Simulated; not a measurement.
Born–Oppenheimer molecular dynamics of CH$_{4}$ClF$_{2}$NSn (10 atoms, charge 0, multiplicity 1). It starts from a relaxed structure.

These are results of an electronic-structure code, RKS PBE-D4/def2-SVP, not measurements.

```yaml
ensemble: NVT, Langevin thermostat
time_step: 2 fs
steps_asked: 40
set_temperature: 300 K
friction: 0.02 /fs
seed: 580332
```

First frame:

```xyz
10
Properties=species:S:1:pos:R:3
F 0.564 -1.814 -0.954
C 0.387 -1.410 0.367
F 1.614 -0.919 0.764
N -0.553 -0.393 0.536
Sn -0.011 1.461 -0.256
Cl -2.030 2.124 -1.321
H 0.157 -2.333 0.950
H -1.514 -0.683 0.320
H 0.246 2.554 1.045
H 1.223 1.361 -1.448
```

(1) What does the run give?

(2) What happens to the structure?

(3) How do temperature and energy run in time?

Results:

(1) All steps were run.

| Quantity | Value |
| --- | --- |
| steps done | 40 |
| time covered | 80 fs |
| mean temperature over the second half | 269 K |
| spread of the potential energy over the second half | 5.5 meV per atom |
| mean potential energy of the second half above the start | 29.1 meV per atom |

The mean temperature of the second half is 10 % below the set value. A step of 2 fs is long for free X–H stretches (periods near 10 fs) and can bias their spread and the temperature. A run of 0.08 ps of so small a system gives no equilibrium averages.

(2) The same pairs are bonded in the first frame and the last. Pairs count as bonded within 1.25 times the sum of covalent radii (0.12 Å more for H–H). The details hang on the random start.

(3) 
| time (fs) | T (K) | potential energy less start (eV) |
| --- | --- | --- |
| 0.0 | 270 | 0.000 |
| 4.0 | 190 | 0.139 |
| 8.0 | 163 | 0.190 |
| 12.0 | 146 | 0.213 |
| 16.0 | 249 | 0.166 |
| 20.0 | 270 | 0.198 |
| 24.0 | 214 | 0.333 |
| 28.0 | 215 | 0.323 |
| 32.0 | 196 | 0.413 |
| 36.0 | 271 | 0.325 |
| 40.0 | 268 | 0.249 |
| 44.0 | 334 | 0.201 |
| 48.0 | 331 | 0.291 |
| 52.0 | 330 | 0.311 |
| 56.0 | 261 | 0.291 |
| 60.0 | 264 | 0.248 |
| 64.0 | 193 | 0.377 |
| 68.0 | 236 | 0.279 |
| 72.0 | 242 | 0.280 |
| 76.0 | 226 | 0.361 |
| 80.0 | 277 | 0.263 |

Time of the run: 2.8 min on 2 threads of Arm Neoverse N1 (shared host), peak memory 0.17 GiB.
